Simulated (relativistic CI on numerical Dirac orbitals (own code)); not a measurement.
Computed by Dirac-Coulomb-Breit CI, orbitals from a KLI potential per configuration, model QED, unscaled Slater integrals (own radial code, finite nucleus).

The strongest absorption lines from the ground level of an ion, among the configurations computed and to levels below about 559 eV (vacuum wavelength in nm, gf): 2.8861 (2.2), 3.6472 (6.8), 3.6833 (2.2), 3.8459 (2.3), 5.5224 (6.9), 6.2241 (2.1), 6.3855 (3.7), 6.5330 (2.4).

Which ion is it?
A. Mt40+
B. Fm31+
C. Lr34+
D. Sg37+

D. Sg37+ has 69 electrons and the ground level 5s²5p⁶5d ²D3/2; the strongest line goes to 5s²5p⁶5f ²F°5/2. The pattern of lines fixes the number of electrons, and along that sequence the line energies rise steadily with the charge (about as its square where n changes within one kind of shell, about linearly where n is kept but much faster in heavy ions where fine structure, which grows about as Z⁴, sets the gap, and irregularly where shells cross), which fixes Z. Configurations outside the model, such as inner-shell arrays, can give stronger lines. At this charge energies of transitions that change n are usually good to better than 1 %, and those within a shell (Δn = 0) to a few per cent.

LS names give the leading component of a level, which can be under half, so a name can repeat, a term be missing and a line seem to break the LS rules.

Cost: the run behind this took 1.8 s of wall time on one thread of Intel Xeon Platinum 8488C (Sapphire Rapids). The host was shared, so the time is rough.
